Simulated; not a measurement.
Reaction (ligand exchange at the Si–C bond): `C#CC[SiH3]` + `[OH][In]([F])[SH]` → `[F][In]([SH])[O][SiH3]` + `C#CC`

Isolated molecules relaxed with PBE0-D4/def2-TZVP; ΔE leaves out vibrations. CCSD(T)/CBS adds triple-zeta CCSD(T) − MP2 to the extrapolated MP2 energy (def2 sets, frozen cores). This one scheme is used for every species. DFT in def2-TZVPP. B3LYP here is the variant with VWN-RPA as its local correlation; programs differ in this. Elements past krypton have def2 core potentials. For In outer-core shells are correlated without core-valence functions, which leaves a few kJ/mol of doubt a bond. One conformer a species, not always the lowest.

```
             level  ΔE (kJ/mol)  difference from CCSD(T)/CBS
            PBE-D4        -85.8                         19.3
           PBE0-D4        -93.7                         11.4
          B3LYP-D4       -103.1                          2.0
           ωB97X-V       -103.0                          2.1
           ωB97M-V       -101.9                          3.2
            B2PLYP       -107.0                         -1.9
            r2SCAN       -100.4                          4.7
              PBE0        -94.6                         10.5
             B3LYP       -105.1                          0.0
    MP2/def2-TZVPP       -105.3                         -0.2
SCS-MP2/def2-TZVPP       -110.3                         -5.2
CCSD(T)/def2-TZVPP       -105.6                         -0.5
     HF/def2-QZVPP       -131.0                        -25.9
    MP2/def2-QZVPP       -105.6                         -0.5
SCS-MP2/def2-QZVPP       -110.7                         -5.6
     MP2/CBS(def2)       -104.8                          0.3
       CCSD(T)/CBS       -105.1                            0
```

Largest T1 diagnostic among the species: 0.016.

From PBE to PBE0 (25 % exact exchange), in def2-TZVPP and without D4, ΔE moves by −7.6 kJ/mol. In def2-TZVPP, CCSD(T) changes the Hartree–Fock value by +23.5 kJ/mol (the triples alone add +3.3 kJ/mol) and MP2 changes it by +23.9 kJ/mol.

CCSD(T)/CBS has its own doubt, a few kJ/mol and more with outer-core shells, so smaller differences from it don't rank the levels.

Wall times of runs on species here (6 to 10 atoms): PBE-D4/def2-TZVPP single point (4 runs), 0.7 to 4.4 s each on 2 to 4 threads; B3LYP-D4/def2-TZVPP single point (4 runs), 0.95 to 10 s each on 2 to 4 threads; B97M-V/def2-TZVPP single point (3 runs), 2.2 to 17 s each on 2 to 4 threads; CCSD(T)/def2-QZVPP single point, 9.5 s on one NVIDIA H100 GPU, with 2 threads; PBE0-D4/def2-TZVP relaxation (4 runs), 4.9 to 94 s each on 2 to 4 threads; PBE0-D4/def2-TZVP vibrational analysis (3 runs), 21 s to 4.4 min each on 2 to 4 threads. They ran on various AMD EPYC and Arm Neoverse processors. The hosts and some GPUs were shared, and the program was a development build.
